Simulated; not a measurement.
The numbers below are computed, except where a source is named.
Species: O+. Configuration: [He] 2s2 2p3.

Code: a radial shooting solver on a logarithmic mesh with Libxc functionals. Model: scalar-relativistic Kohn-Sham, LDA (Slater exchange, Perdew-Wang correlation), spin-polarised, spherical densities, finite nucleus; open shells are filled with parallel spins first; Fermi nuclear charge, rms radius 2.6991 fm.

Energy parts (hartree):
part                      energy
total                  -74.06999
kinetic                 73.87132
electron-nucleus      -172.32748
Hartree                 31.89382
exchange-correlation    -7.50765

Orbitals (lengths in bohr, moments of r in powers of bohr):
| orbital | occ. | eigenvalue (hartree) | <r^4> |
|---|---|---|---|
| 1s up | 1 | -19.46662 | 0.007822 |
| 1s down | 1 | -19.37392 | 0.007656 |
| 2s up | 1 | -1.51431 | 3.664 |
| 2s down | 1 | -1.30932 | 4.462 |
| 2p up | 3 | -0.97131 | 5.058 |
| 2p down | 0 | -0.76446 | 7.615 |

The highest occupied level is 2p up at -26.431 eV. Summed over all electrons, <r^2> = 7.499 bohr^2, which gives a Langevin (diamagnetic) susceptibility term of -5.94 x 10^-6 cm^3/mol. The spin density at the nucleus is -0.0904 e/bohr^3 (1s -0.9100, 2s 0.8196). Spin moment in Bohr magnetons: 3. The density falls to 0.001 e/bohr^3 at r = 2.85 bohr.

Cost: the calculation behind this took 0.05 s on one thread (processor not recorded).
